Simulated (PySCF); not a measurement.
Unrelated species, one level of theory. Level of theory: TDDFT wB97X-D/def2-SVPD, vertical, gas phase, core orbitals frozen in the response in PySCF 2.14.0, density-fitted response routines. Geometries: PBE0-D3(BJ)/def2-SVP; one conformer of each isolated species. Triplets are in the Tamm–Dancoff approximation. Atoms past krypton carry core potentials; spin–orbit coupling is left out.

Problem. Rank by computed lowest singlet excitation energy, lowest first.
A. `[H][Sn]([H])([H])[N]1CCCC1`
B. `C[N+]#[C-]->[Cu][Br]`
C. `O=S1(=O)CC=CC1`
D. `[O+]#[C-]->[Cu][Br]`
E. `C=C(/C=C/C)B(Cl)Cl`
F. `[OH][SnH3]`
G. `C=Cc1ccccc1`
H. `C1C(=CB(Cl)Cl)CC1`

Solution. D (4.22 eV), E (4.52 eV), B (4.75 eV), G (5.03 eV), A (5.17 eV), H (5.34 eV), F (6.27 eV), C (6.83 eV).

| SMILES | S1 (eV) | α (au) | HOMO (eV) | f (S1) | first f ≥ 0.01 (nm) | gap (eV) | S1 mainly |
| --- | --- | --- | --- | --- | --- | --- | --- |
| [O+]#[C-]->[Cu][Br] | 4.22 | 60.0 | -9.26 | 0.000 | 273 | 8.26 | H-1/H→L/L+1 (≥84%) |
| C=C(/C=C/C)B(Cl)Cl | 4.52 | 105.6 | -8.63 | 0.094 | 274 | 8.40 | H→L (94%) |
| C[N+]#[C-]->[Cu][Br] | 4.75 | 80.1 | -8.48 | 0.000 | 252 | 8.83 | H-1/H→L/L+1 (≥67%) |
| C=Cc1ccccc1 | 5.03 | 97.0 | -8.32 | 0.143 | 247 | 8.85 | H→L (41%) |
| [H][Sn]([H])([H])[N]1CCCC1 | 5.17 | 96.0 | -7.85 | 0.032 | 240 | 9.41 | H→L+1 (83%) |
| ClB(Cl)C=C1CCC1 | 5.34 | 101.7 | -9.52 | 0.471 | 232 | 9.32 | H→L (98%) |
| [H][Sn]([H])([H])[OH] | 6.27 | 46.1 | -10.18 | 0.018 | 198 | 11.27 | H→L (94%) |
| O=S1(=O)CC=CC1 | 6.83 | 69.4 | -10.07 | 0.017 | 182 | 11.19 | H-1→L (97%) |

H and L stand for HOMO and LUMO. A slash joins orbitals within 0.01 eV of each other, whose weights are summed (≥ marks a lower bound).

- `[O+]#[C-]->[Cu][Br]`: for S1 the Löwdin share of copper is 10% in HOMO and 20% in LUMO.
- `C=C(/C=C/C)B(Cl)Cl`: Löwdin shares by element: HOMO carbon 80% or more (atoms not listed hold the other 20%); LUMO carbon 40% or more, boron 28%, chlorine 11% or more (atoms not listed hold the other 21%).
- `C[N+]#[C-]->[Cu][Br]`: Löwdin shares by element: HOMO (one of a set within 0.03 eV) bromine 86%, copper 13%; LUMO (one of a set within 0.03 eV) carbon 38% or more, copper 25%, nitrogen 25%.
- `C=Cc1ccccc1`: Löwdin shares by element: HOMO carbon 65% or more (atoms not listed hold the other 35%); LUMO carbon 60% or more (atoms not listed hold the other 40%).
- `[H][Sn]([H])([H])[N]1CCCC1`: Löwdin shares by element: HOMO nitrogen 57%, carbon 18% or more, tin 5% (atoms not listed hold the other 20%); LUMO tin 56%, hydrogen 33% or more.
- `ClB(Cl)C=C1CCC1`: Löwdin shares by element: HOMO carbon 65% or more, boron 7% (atoms not listed hold the other 28%); LUMO carbon 37% or more, boron 27%, chlorine 10% or more (atoms not listed hold the other 26%).
- `[H][Sn]([H])([H])[OH]`: Löwdin shares by element: HOMO oxygen 61%, hydrogen 20% or more, tin 15%; LUMO tin 47%, oxygen 21%, hydrogen 18% or more.
- `O=S1(=O)CC=CC1`: Löwdin shares by element: HOMO carbon 83% (atoms not listed hold the other 17%); LUMO carbon 79% (atoms not listed hold the other 21%).

Time and hardware: 8 timed runs behind this (TDDFT wB97X-D/def2-SVPD; inputs of 4 to 17 atoms) took 12 s to 2.4 min of wall time each (median 78 s), on one thread of various Arm Neoverse and Intel Xeon processors (where recorded). Some hosts were shared with other jobs, which can slow a run.
